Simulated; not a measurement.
Program: an electronic-structure code. Geometries: PBE0-D4/def2-TZVP. ΔE: electronic, gas phase. CBS: MP2 limit from def2 TZ/QZ plus the TZ coupled-cluster correction, frozen cores. DFT in def2-TZVPP. B3LYP here is the variant with VWN-RPA as its local correlation; programs differ in this. One conformer a species, not always the lowest.

Reaction (isomerisation): `CS[SiH2][SiH2]N` → `CS[SiH](N)[SiH3]`

Q: Is it downhill or uphill in electronic energy at CCSD(T)/CBS, and by how much? (An estimate is asked.)

A: The calculation gave: Downhill: ΔE = -0.13 eV.

Q: What do these levels give: PBE0-D4, B3LYP-D4, ωB97M-V, PBE, r2SCAN, PBE0, HF/def2-TZVPP, MP2/def2-TZVPP, HF/def2-QZVPP, MP2/def2-QZVPP, MP2/CBS(def2), CCSD/CBS(def2)? (Best estimate.)

A: the program gave: PBE0-D4 -0.13, B3LYP-D4 -0.13, ωB97M-V -0.13, PBE -0.14, r2SCAN -0.13, PBE0 -0.13, HF/def2-TZVPP -0.13, MP2/def2-TZVPP -0.13, HF/def2-QZVPP -0.13, MP2/def2-QZVPP -0.13, MP2/CBS(def2) -0.12, CCSD/CBS(def2) -0.12 eV.

Largest T1 diagnostic among the species: 0.012.

Wall-clock times of runs on species here (14 atoms): PBE0-D4/def2-TZVPP single point (2 runs), 2 to 2.6 s each; PBE0-D4/def2-TZVP relaxation (2 runs), 25 to 92 s each. They ran on one NVIDIA H100 GPU, with 2 threads of AMD EPYC 7R13. The hosts and some GPUs were shared, so the times are rough. The program was a development build.
